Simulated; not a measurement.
```yaml
crystal:
  periodic: [false, false, false]
  atoms:
    - {symbol: Si, position_ang: [-0.007086, -0.015580, 0.228167]}
    - {symbol: H, position_ang: [-0.074008, -0.137654, 1.712721]}
    - {symbol: N, position_ang: [1.672714, 0.178987, -0.242827]}
    - {symbol: C, position_ang: [2.197815, -0.184363, -1.548502]}
    - {symbol: C, position_ang: [2.658267, 0.621631, 0.749790]}
    - {symbol: C, position_ang: [3.523393, -0.506978, 1.320870]}
    - {symbol: H, position_ang: [2.722033, 0.679713, -2.015701]}
    - {symbol: H, position_ang: [2.935273, -1.014769, -1.477704]}
    - {symbol: H, position_ang: [1.390617, -0.520001, -2.226475]}
    - {symbol: H, position_ang: [3.304140, 1.391798, 0.270247]}
    - {symbol: H, position_ang: [2.117045, 1.133613, 1.573039]}
    - {symbol: H, position_ang: [4.238936, -0.092621, 2.057649]}
    - {symbol: H, position_ang: [2.899691, -1.264485, 1.837203]}
    - {symbol: H, position_ang: [4.114758, -1.016822, 0.534994]}
    - {symbol: N, position_ang: [-0.944501, 1.384497, -0.263648]}
    - {symbol: C, position_ang: [-0.707867, 2.132983, -1.486765]}
    - {symbol: C, position_ang: [-1.964621, 1.927515, 0.640155]}
    - {symbol: C, position_ang: [-1.528649, 3.189137, 1.392814]}
    - {symbol: H, position_ang: [-1.639625, 2.201618, -2.092384]}
    - {symbol: H, position_ang: [-0.379226, 3.174553, -1.273473]}
    - {symbol: H, position_ang: [0.081784, 1.659689, -2.100128]}
    - {symbol: H, position_ang: [-2.877356, 2.139149, 0.038011]}
    - {symbol: H, position_ang: [-2.243940, 1.134715, 1.365609]}
    - {symbol: H, position_ang: [-2.350306, 3.533924, 2.050457]}
    - {symbol: H, position_ang: [-0.642500, 2.987550, 2.027975]}
    - {symbol: H, position_ang: [-1.284087, 4.021555, 0.704005]}
    - {symbol: N, position_ang: [-0.674522, -1.474966, -0.483815]}
    - {symbol: C, position_ang: [-1.255917, -1.536969, -1.814365]}
    - {symbol: C, position_ang: [-0.769945, -2.697522, 0.321438]}
    - {symbol: C, position_ang: [-2.175303, -2.984695, 0.860827]}
    - {symbol: H, position_ang: [-0.763688, -2.329378, -2.422282]}
    - {symbol: H, position_ang: [-2.341122, -1.780546, -1.776903]}
    - {symbol: H, position_ang: [-1.155691, -0.569398, -2.341339]}
    - {symbol: H, position_ang: [-0.421111, -3.548756, -0.306263]}
    - {symbol: H, position_ang: [-0.053205, -2.614911, 1.165417]}
    - {symbol: H, position_ang: [-2.163480, -3.919614, 1.454388]}
    - {symbol: H, position_ang: [-2.524133, -2.164300, 1.520124]}
    - {symbol: H, position_ang: [-2.914576, -3.118314, 0.046686]}
basis:
  gaussian: {orbitals: def2-TZVP, initial_orbitals: start.molden}
total_charge: 1
magnetization: {spin_polarized: true, initial_magnetization: 1}
hamiltonian: {xc: pbe0, dispersion: d4}
scf: {omitted_lower_state_checks: [starts]}
output: {orbitals: {seedname: orbitals}}
```

The file start.molden holds the orbitals of an earlier run on this structure, at another level or in another basis.

```sh
$ dft run in.yaml --threads 4 --pin off --events-out ev --progress --plain --max-ram 6963MiB
```

Question: Does this run fit into the memory that it is given?

Answer: No. It has 559 basis functions, and the program plans for 10 GiB where 7 GiB are given.

Timing: the PBE0-D4/def2-TZVP single point behind this (38 atoms in its input) lasted 27 s of wall time on 4 threads of Arm Neoverse N1. The host was shared, and the program was a development build.
